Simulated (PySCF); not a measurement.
Zn(NH3)4 (H₁₂N₄Zn), SMILES [NH3]->[Zn+2](<-[NH3])(<-[NH3])<-[NH3], charge +2. Atoms are numbered in the order given.

```xyz
17

Zn     0.0000     0.0000     0.0000
N     -1.1985    -1.1985     1.1985
H     -1.8279    -0.6702     1.8279
H     -1.8279    -1.8279     0.6702
H     -0.6702    -1.8279     1.8279
N      1.1985    -1.1985    -1.1985
H      1.8279    -0.6702    -1.8279
H      1.8279    -1.8279    -0.6702
H      0.6702    -1.8279    -1.8279
N      1.1985     1.1985     1.1985
H      0.6702     1.8279     1.8279
H      1.8279     0.6702     1.8279
H      1.8279     1.8279     0.6702
N     -1.1985     1.1985    -1.1985
H     -1.8279     1.8279    -0.6702
H     -0.6702     1.8279    -1.8279
H     -1.8279     0.6702    -1.8279
```
Charge +2, spin multiplicity 1.

Geometry: PBE-D3(BJ)/def2-SVP. The isomer is the one that the SMILES or the coordinates give; other isomers of the formula were not compared.

The numbers are results of PySCF with ωB97X/def2-TZVP, not measurements.

ESP charges are fitted to the potential on shells at 1.4 to 2.0 van der Waals radii. Atomic charges (e):

```json
[
 {"atom": "Zn1", "Mulliken": "0.65", "meta-Löwdin": "1.29", "Löwdin": "0.19", "ESP fit": "0.96", "IAO": "1.41"},
 {"atom": "N2", "Mulliken": "-0.63", "meta-Löwdin": "-0.66", "Löwdin": "-0.15", "ESP fit": "-0.94", "IAO": "-0.80"},
 {"atom": "H3", "Mulliken": "0.32", "meta-Löwdin": "0.28", "Löwdin": "0.20", "ESP fit": "0.40", "IAO": "0.31"},
 {"atom": "H4", "Mulliken": "0.32", "meta-Löwdin": "0.28", "Löwdin": "0.20", "ESP fit": "0.40", "IAO": "0.31"},
 {"atom": "H5", "Mulliken": "0.32", "meta-Löwdin": "0.28", "Löwdin": "0.20", "ESP fit": "0.40", "IAO": "0.31"},
 {"atom": "N6", "Mulliken": "-0.63", "meta-Löwdin": "-0.66", "Löwdin": "-0.15", "ESP fit": "-0.94", "IAO": "-0.80"},
 {"atom": "H7", "Mulliken": "0.32", "meta-Löwdin": "0.28", "Löwdin": "0.20", "ESP fit": "0.40", "IAO": "0.31"},
 {"atom": "H8", "Mulliken": "0.32", "meta-Löwdin": "0.28", "Löwdin": "0.20", "ESP fit": "0.40", "IAO": "0.31"},
 {"atom": "H9", "Mulliken": "0.32", "meta-Löwdin": "0.28", "Löwdin": "0.20", "ESP fit": "0.40", "IAO": "0.31"},
 {"atom": "N10", "Mulliken": "-0.63", "meta-Löwdin": "-0.66", "Löwdin": "-0.15", "ESP fit": "-0.94", "IAO": "-0.80"},
 {"atom": "H11", "Mulliken": "0.32", "meta-Löwdin": "0.28", "Löwdin": "0.20", "ESP fit": "0.40", "IAO": "0.31"},
 {"atom": "H12", "Mulliken": "0.32", "meta-Löwdin": "0.28", "Löwdin": "0.20", "ESP fit": "0.40", "IAO": "0.31"},
 {"atom": "H13", "Mulliken": "0.32", "meta-Löwdin": "0.28", "Löwdin": "0.20", "ESP fit": "0.40", "IAO": "0.31"},
 {"atom": "N14", "Mulliken": "-0.63", "meta-Löwdin": "-0.66", "Löwdin": "-0.15", "ESP fit": "-0.94", "IAO": "-0.80"},
 {"atom": "H15", "Mulliken": "0.32", "meta-Löwdin": "0.28", "Löwdin": "0.20", "ESP fit": "0.40", "IAO": "0.31"},
 {"atom": "H16", "Mulliken": "0.32", "meta-Löwdin": "0.28", "Löwdin": "0.20", "ESP fit": "0.40", "IAO": "0.31"},
 {"atom": "H17", "Mulliken": "0.32", "meta-Löwdin": "0.28", "Löwdin": "0.20", "ESP fit": "0.40", "IAO": "0.31"}
]
```
